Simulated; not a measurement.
Species: Fr V. Configuration: [Hg] 6p3. Calculated with a radial shooting solver on a logarithmic mesh with Libxc functionals: scalar-relativistic Kohn-Sham, PBEsol, spin-polarised, spherical densities, point nucleus; open shells are filled with parallel spins first (spin-orbit coupling, left out, can overturn this in heavy ions).

Normalised radial functions P(r) = r R(r), r in bohr:

| r | 6s down | 6p up | 6p down |
|---|---|---|---|
| 0.0007735 | 0.0448 | 0.0011 | 0.0011 |
| 0.0008933 | 0.0494 | 0.0014 | 0.0014 |
| 0.00104 | 0.0547 | 0.0017 | 0.0018 |
| 0.001201 | 0.0601 | 0.0022 | 0.0022 |
| 0.001398 | 0.0661 | 0.0028 | 0.0028 |
| 0.001615 | 0.0722 | 0.0036 | 0.0036 |
| 0.00188 | 0.0788 | 0.0045 | 0.0046 |
| 0.002171 | 0.0852 | 0.0057 | 0.0058 |
| 0.002527 | 0.0920 | 0.0073 | 0.0073 |
| 0.002919 | 0.0983 | 0.0092 | 0.0092 |
| 0.003398 | 0.1045 | 0.0117 | 0.0117 |
| 0.003924 | 0.1096 | 0.0146 | 0.0147 |
| 0.004532 | 0.1135 | 0.0183 | 0.0184 |
| 0.005276 | 0.1160 | 0.0230 | 0.0232 |
| 0.006093 | 0.1161 | 0.0285 | 0.0288 |
| 0.007093 | 0.1132 | 0.0356 | 0.0359 |
| 0.008192 | 0.1068 | 0.0437 | 0.0441 |
| 0.009537 | 0.0954 | 0.0538 | 0.0542 |
| 0.01101 | 0.0797 | 0.0650 | 0.0655 |
| 0.01282 | 0.0572 | 0.0783 | 0.0789 |
| 0.01481 | 0.0301 | 0.0921 | 0.0929 |
| 0.01724 | -0.0041 | 0.1076 | 0.1084 |
| 0.01991 | -0.0407 | 0.1221 | 0.1230 |
| 0.02318 | -0.0816 | 0.1358 | 0.1368 |
| 0.02677 | -0.1190 | 0.1454 | 0.1465 |
| 0.03091 | -0.1509 | 0.1494 | 0.1506 |
| 0.03599 | -0.1724 | 0.1447 | 0.1458 |
| 0.04156 | -0.1754 | 0.1289 | 0.1299 |
| 0.04838 | -0.1544 | 0.0978 | 0.0985 |
| 0.05588 | -0.1085 | 0.0537 | 0.0541 |
| 0.06505 | -0.0341 | -0.0065 | -0.0066 |
| 0.07512 | 0.0534 | -0.0714 | -0.0720 |
| 0.08746 | 0.1482 | -0.1383 | -0.1393 |
| 0.101 | 0.2192 | -0.1870 | -0.1884 |
| 0.1176 | 0.2496 | -0.2073 | -0.2089 |
| 0.1358 | 0.2179 | -0.1845 | -0.1859 |
| 0.1568 | 0.1220 | -0.1159 | -0.1166 |
| 0.1826 | -0.0327 | -0.0013 | -0.0012 |
| 0.2108 | -0.1924 | 0.1250 | 0.1261 |
| 0.2455 | -0.3187 | 0.2399 | 0.2419 |
| 0.2835 | -0.3472 | 0.2934 | 0.2956 |
| 0.33 | -0.2517 | 0.2611 | 0.2627 |
| 0.3811 | -0.0550 | 0.1413 | 0.1417 |
| 0.4437 | 0.2053 | -0.0526 | -0.0539 |
| 0.5124 | 0.4183 | -0.2497 | -0.2524 |
| 0.5965 | 0.5196 | -0.4050 | -0.4082 |
| 0.6889 | 0.4490 | -0.4482 | -0.4503 |
| 0.802 | 0.2025 | -0.3554 | -0.3547 |
| 0.9262 | -0.1361 | -0.1474 | -0.1429 |
| 1.07 | -0.4891 | 0.1334 | 0.1416 |
| 1.245 | -0.7819 | 0.4408 | 0.4505 |
| 1.438 | -0.9237 | 0.6793 | 0.6856 |
| 1.674 | -0.9151 | 0.8253 | 0.8237 |
| 1.934 | -0.7866 | 0.8433 | 0.8349 |
| 2.251 | -0.5835 | 0.7461 | 0.7374 |
| 2.6 | -0.3850 | 0.5814 | 0.5796 |
| 3.026 | -0.2138 | 0.3872 | 0.3933 |
| 3.495 | -0.1047 | 0.2291 | 0.2376 |
| 4.069 | -0.0409 | 0.1121 | 0.1189 |
| 4.699 | -0.0138 | 0.0477 | 0.0521 |
| 5.471 | -0.0034 | 0.0156 | 0.0178 |
| 6.318 | -0.0007 | 0.0043 | 0.0052 |

6s down: eigenvalue -64.617 eV, 5 radial nodes at r = 0.0169, 0.0690, 0.177, 0.394, 0.877 bohr, <r> = 1.67 bohr, 90 % of the charge inside 2.36 bohr. 6p up: eigenvalue -48.553 eV, 4 radial nodes at r = 0.0641, 0.183, 0.427, 1.00 bohr, <r> = 2.00 bohr, 90 % of the charge inside 2.83 bohr. 6p down (empty): eigenvalue -45.689 eV, 4 radial nodes at r = 0.0641, 0.183, 0.427, 0.998 bohr, <r> = 2.01 bohr, 90 % of the charge inside 2.86 bohr.

Timing: the calculation behind this took 0.67 s of wall time on one thread (processor not recorded).
